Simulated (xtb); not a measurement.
xtb input (GFN2-xTB):

```bash
xtb mol.xyz --gfn 2 --ohess tight --chrg -1 --uhf 0
```
mol.xyz:
```
8

C      0.67694596    -1.10426348     0.02256091
C      1.12156185     0.27444622     0.04905951
C      0.04580104     1.11310453     0.00614979
N     -1.02523736     0.27129241    -0.04665991
N     -0.62739269    -1.02556751    -0.00732590
H      2.20797204     0.61122340     0.04412692
H     -0.04431642     2.22267819     0.02177749
H     -2.02483520     0.58199711    -0.05456310
```

Output:

```
           -------------------------------------------------
          |                Calculation Setup                |
           -------------------------------------------------

           -------------------------------------------------
          |                 G F N 2 - x T B                 |
           -------------------------------------------------

        Reference                      10.1021/acs.jctc.8b01176
      * Hamiltonian:
        H0-scaling (s, p, d)           1.850000    2.230000    2.230000
        zeta-weighting                 0.500000
      * Dispersion:
        s8                             2.700000
        a1                             0.520000
        a2                             5.000000
        s9                             5.000000
      * Repulsion:
        kExp                           1.500000    1.000000
        rExp                           1.000000
      * Coulomb:
        alpha                          2.000000
        third order                    shell-resolved
        anisotropic                    true
        a3                             3.000000
        a5                             4.000000
        cn-shift                       1.200000
        cn-exp                         4.000000
        max-rad                        5.000000

          ...................................................
          :                      SETUP                      :
          :.................................................:
          :  # basis functions                  23          :
          :  # atomic orbitals                  23          :
          :  # shells                           13          :
          :  # electrons                        26          :
          :  max. iterations                   250          :
          :  Hamiltonian                  GFN2-xTB          :
          :  restarted?                      false          :
          :  GBSA solvation                  false          :
          :  PC potential                    false          :
          :  electronic temp.          300.0000000     K    :
          :  accuracy                    1.0000000          :
          :  -> integral cutoff          0.2500000E+02      :
          :  -> integral neglect         0.1000000E-07      :
          :  -> SCF convergence          0.1000000E-05 Eh   :
          :  -> wf. convergence          0.1000000E-03 e    :
          :  Broyden damping             0.4000000          :
          :  net charge                         -1          :
          :  unpaired electrons                  0          :
          ...................................................

 iter      E             dE          RMSdq      gap      omega  full diag
   1    -13.9018621 -0.139019E+02  0.482E+00    4.42       0.0  T
   2    -13.9843205 -0.824584E-01  0.451E+00    1.64       1.0  T
   3    -14.0193314 -0.350108E-01  0.265E+00    2.45       1.0  T
   4    -14.0156048  0.372659E-02  0.100E+00    2.76       1.0  T
   5    -14.0208631 -0.525831E-02  0.212E-01    2.76       1.0  T
   6    -14.0208906 -0.275510E-04  0.123E-01    2.76       1.0  T
[...]
   center of mass at/Å    :       -0.0101810      -0.0523921       0.0008691
  moments of inertia/u·Å² :        0.5079872E+02   0.5217187E+02   0.1029704E+03
rotational constants/cm⁻¹ :        0.3318515E+00   0.3231173E+00   0.1637134E+00

 * 5 selected distances

     #   Z          #   Z                                           value/Å
     2   6 C        3   6 C                                       1.3653711 (max)
     3   6 C        4   7 N                                       1.3637254
Molecule has the following symmetry elements: (sigma)
It seems to be the Cs point group
     2   6 C        6   1 H                                       1.0896430
     3   6 C        7   1 H                                       1.0872302
     4   7 N        8   1 H                                       1.0144101 (min)

 * 4 distinct bonds (by element types)

   Z      Z             #   av. dist./Å        max./Å        min./Å
   1 H    6 C           2     1.0884366     1.0896430     1.0872302
   6 C    6 C           1     1.3653711     1.3653711     1.3653711
   1 H    7 N           1     1.0144101     1.0144101     1.0144101
   6 C    7 N           1     1.3637254     1.3637254     1.3637254

           -------------------------------------------------
          |               Frequency Printout                |
           -------------------------------------------------
 projected vibrational frequencies (cm⁻¹)
eigval :       -0.00    -0.00    -0.00     0.00     0.00     0.00
eigval :      249.56   541.26   627.87   727.96   797.70   814.37
eigval :      829.19   901.47  1008.11  1088.68  1115.85  1258.64
eigval :     1266.46  1362.61  1476.08  2912.55  2945.57  3255.21
 reduced masses (amu)
   1: 12.36   2: 10.99   3: 11.29   4: 12.16   5: 11.29   6: 12.30   7:  5.53   8:  9.34
   9: 11.40  10:  3.37  11:  2.85  12: 11.45  13: 10.93  14: 12.06  15:  6.44  16:  3.31
  17:  6.90  18: 10.75  19:  9.03  20: 10.59  21: 11.38  22:  1.73  23:  1.93  24:  1.82
 IR intensities (km·mol⁻¹)
   1: 14.18   2:  1.52   3: 13.36   4: 23.54   5:  3.67   6: 17.45   7: 41.76   8:  7.64
   9:  3.37  10:  0.11  11:  0.01  12: 16.02  13: 24.86  14: 76.85  15:  5.74  16:  0.69
  17: 16.56  18: 32.15  19:  8.34  20: 37.73  21: 50.14  22:270.83  23:374.12  24:134.39
 Raman intensities (Ä⁴*amu⁻¹)
   1:  0.00   2:  0.00   3:  0.00   4:  0.00   5:  0.00   6:  0.00   7:  0.00   8:  0.00
   9:  0.00  10:  0.00  11:  0.00  12:  0.00  13:  0.00  14:  0.00  15:  0.00  16:  0.00
  17:  0.00  18:  0.00  19:  0.00  20:  0.00  21:  0.00  22:  0.00  23:  0.00  24:  0.00
 output can be read by thermo (or use thermo option).
 writing <g98.out> molden fake output.
 recommended (thermochemical) frequency scaling factor: 1.0
           -------------------------------------------------
          |             Thermodynamic Functions             |
           -------------------------------------------------

cs  symmetry found (for desy threshold:  0.10E+00) used in thermo

          ...................................................
          :                      SETUP                      :
          :.................................................:
          :  # frequencies                          18      :
          :  # imaginary freq.                       0      :
          :  linear?                             false      :
          :  only rotor calc.                    false      :
          :  symmetry                               cs      :
          :  rotational number                       1      :
          :  scaling factor                  1.0000000      :
          :  rotor cutoff                   50.0000000 cm⁻¹ :
          :  imag. cutoff                  -20.0000000 cm⁻¹ :
          :.................................................:

    mode    ω/cm⁻¹     T·S(HO)/kcal·mol⁻¹    T·S(FR)/kcal·mol⁻¹   T·S(vib)
   ------------------------------------------------------------------------
       1    249.56    -0.51689 ( 99.84%)    -0.57999 (  0.16%)    -0.51699
   ------------------------------------------------------------------------

   temp. (K)  partition function   enthalpy   heat capacity  entropy
                                   cal/mol     cal/K/mol   cal/K/mol   J/K/mol
 298.15  VIB   1.84                  836.157      8.517      4.016
         ROT  0.399E+05              888.752      2.981     24.034
         INT  0.734E+05             1724.909     11.498     28.051
         TR   0.531E+27             1481.254      4.968     38.510
         TOT                        3206.1633    16.4661    66.5609   278.4907

       T/K    H(0)-H(T)+PV         H(T)/Eh          T*S/Eh         G(T)/Eh
Note: The following floating-point exceptions are signalling: IEEE_UNDERFLOW_FLAG IEEE_DENORMAL
normal termination of xtb
   ------------------------------------------------------------------------
    298.15    0.510935E-02    0.579154E-01    0.316252E-01    0.262902E-01
   ------------------------------------------------------------------------

         :::::::::::::::::::::::::::::::::::::::::::::::::::::
         ::                  THERMODYNAMIC                  ::
         :::::::::::::::::::::::::::::::::::::::::::::::::::::
         :: total free energy         -13.832124825085 Eh   ::
         ::.................................................::
         :: total energy              -13.858414976978 Eh   ::
         :: zero point energy           0.052806025099 Eh   ::
         :: G(RRHO) w/o ZPVE           -0.026515873206 Eh   ::
         :: G(RRHO) contrib.            0.026290151893 Eh   ::
         :::::::::::::::::::::::::::::::::::::::::::::::::::::

optimized geometry written to: xtbopt.xyz

           -------------------------------------------------
          | TOTAL ENERGY              -13.858414976978 Eh   |
          | TOTAL ENTHALPY            -13.800499605449 Eh   |
          | TOTAL FREE ENERGY         -13.832124825085 Eh   |
          | GRADIENT NORM               0.000422881807 Eh/α |
          | HOMO-LUMO GAP               2.693174853254 eV   |
           -------------------------------------------------

------------------------------------------------------------------------
------------------------------------------------------------------------
 total:
 SCF:
 ANC optimizer:
 analytical hessian:
```
